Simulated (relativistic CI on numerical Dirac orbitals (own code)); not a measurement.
Line list: Electric-dipole lines, Fm76+

Calculated at this level of theory: Dirac-Coulomb-Breit CI, separate exchange-only KLI orbitals for each configuration, QED by a radiative potential, unscaled Slater integrals (own radial code, finite nucleus).

Configurations in the expansion (outside the closed core [Ne]): 3s2 3p6 3d6, 3s2 3p5 3d7, 3s2 3p4 3d8, 3s 3p6 3d7, 3p6 3d8, 3s 3p5 3d8, 3s2 3p6 3d5 4s, 3s2 3p6 3d5 4p, 3s2 3p4 3d7 4s, 3s2 3p6 3d5 4d, 3s2 3p5 3d6 4s, 3s2 3p4 3d7 4p, 3s2 3p6 3d5 4f, 3s2 3p4 3d7 4d, 3s2 3p5 3d6 4p, 3s2 3p6 3d4 4s2, 3s 3p5 3d7 4s, 3s2 3p5 3d6 4d, 3s 3p6 3d6 4s, 3s2 3p6 3d5 5s, 3s2 3p5 3d5 4s2, 3p6 3d7 4s, 3p6 3d7 4d, 3s 3p6 3d5 4s2. Levels of other configurations are missing.

```
λ vac (nm)                   Lower                       Upper   A (s⁻¹)        gf  Branching (%)
   0.31248    3s2 3p6 3d6 3F_4 [1]  3s2 3p6 3d5 4p 3F°_4 [364]  3.61e+13  4.75e-01           99.5
   0.31333    3s2 3p6 3d6 3F_4 [1]  3s2 3p6 3d5 4p 3G°_5 [360]  2.80e+13  4.54e-01           99.6
   0.60672   3s2 3p6 3d6 3H_5 [20]     3s2 3p5 3d7 3F°_4 [167]  3.31e+13  1.64e+00           41.8
   0.60679   3s2 3p6 3d6 1I_6 [21]     3s2 3p5 3d7 3G°_5 [169]  4.89e+13  2.97e+00           58.0
   0.61031  3s2 3p5 3d7 3H°_6 [61]      3s2 3p4 3d8 3G_5 [218]  5.76e+13  3.54e+00           60.0
   0.61122   3s2 3p6 3d6 1G_4 [43]     3s2 3p5 3d7 1G°_4 [189]  5.25e+13  2.65e+00           79.0
   0.61147  3s2 3p5 3d7 3I°_7 [51]      3s2 3p4 3d8 3H_6 [213]  6.80e+13  4.95e+00           70.7
   0.61203   3s2 3p6 3d6 3D_3 [10]     3s2 3p5 3d7 3D°_2 [154]  3.31e+13  9.30e-01           45.3
   0.61240    3s2 3p6 3d6 3H_6 [7]     3s2 3p5 3d7 3G°_5 [152]  4.74e+13  2.93e+00           62.9
   0.61274    3s2 3p6 3d6 3G_5 [8]     3s2 3p5 3d7 3G°_5 [152]  2.10e+13  1.30e+00           27.9
   0.61390    3s2 3p6 3d6 5D_4 [4]     3s2 3p5 3d7 3F°_4 [150]  2.30e+13  1.17e+00           33.4
   0.61406    3s2 3p6 3d6 5D_3 [5]     3s2 3p5 3d7 3F°_4 [150]  1.91e+13  9.73e-01           27.8
   0.61413   3s2 3p6 3d6 1G_4 [12]     3s2 3p5 3d7 3F°_3 [156]  4.51e+13  1.78e+00           61.1
   0.61709    3s2 3p6 3d6 3G_5 [8]     3s2 3p5 3d7 3F°_4 [150]  1.89e+13  9.72e-01           27.4
   0.61986   3s2 3p6 3d6 1I_6 [21]     3s2 3p5 3d7 3I°_6 [164]  2.65e+13  1.98e+00           79.8
   0.65466  3s2 3p5 3d7 5G°_6 [30]       3s 3p6 3d7 5F_5 [174]  4.84e+13  3.42e+00           61.6
   0.65520  3s2 3p5 3d7 3H°_6 [47]       3s 3p6 3d7 5F_5 [194]  3.96e+13  2.81e+00           57.5
    1.4465    3s2 3p6 3d6 5D_4 [4]      3s2 3p5 3d7 3F°_3 [68]  2.90e+12  6.37e-01           47.6
    1.4518    3s2 3p6 3d6 3F_4 [1]      3s2 3p5 3d7 3D°_3 [39]  7.13e+12  1.58e+00           91.0
    1.4529    3s2 3p6 3d6 5D_4 [4]      3s2 3p5 3d7 3G°_3 [66]  3.64e+12  8.06e-01           62.1
    1.4555    3s2 3p6 3d6 3G_5 [8]      3s2 3p5 3d7 3F°_4 [70]  6.25e+12  1.79e+00           82.0
    1.4558    3s2 3p6 3d6 3H_6 [7]      3s2 3p5 3d7 3G°_5 [69]  6.29e+12  2.20e+00           81.0
    1.4806   3s2 3p6 3d6 1I_6 [21]      3s2 3p5 3d7 1H°_5 [95]  5.84e+12  2.11e+00           85.5
    1.4840   3s2 3p6 3d6 1G_4 [12]      3s2 3p5 3d7 3F°_3 [77]  4.36e+12  1.01e+00           74.2
    1.4855    3s2 3p6 3d6 3F_4 [1]      3s2 3p5 3d7 3F°_4 [37]  5.76e+12  1.72e+00           98.3
    1.5135    3s2 3p6 3d6 5D_3 [5]      3s2 3p5 3d7 3D°_3 [57]  3.57e+12  8.59e-01           90.4
    1.5200    3s2 3p6 3d6 3H_6 [7]      3s2 3p5 3d7 3H°_6 [61]  3.55e+12  1.60e+00           96.0
    1.5226    3s2 3p6 3d6 5D_4 [4]      3s2 3p5 3d7 3F°_4 [55]  2.33e+12  7.28e-01           79.1
    1.5244    3s2 3p6 3d6 3P_2 [2]      3s2 3p5 3d7 3P°_2 [36]  3.15e+12  5.49e-01           97.4
    1.5841    3s2 3p6 3d6 3F_4 [1]      3s2 3p5 3d7 3G°_5 [31]  1.02e+12  4.23e-01           93.1
```

Terms are leading LS components. Brackets give the number of a level in order of energy, since labels repeat. The list gives strong lines, with weight on those to low levels, without lines whose two gauges differ by over a factor of 2.5, among the lowest 400 of 9930 levels, so that lines to higher ones, which can be the strongest, are missing. Levels whose partners in the same complex of configurations lie outside the list can be far off, and so can their lines. Rates are taken at the computed energies, electric ones in the length gauge.

At this charge energies of transitions that change n are usually good to better than 1 %, and those within a shell (Δn = 0) to a few per cent.

LS names give the leading component of a level, which can be under half, so a name can repeat, a term be missing and a line seem to break the LS rules.

The calculation behind this took 11 s (wall time) on one thread (processor not recorded).
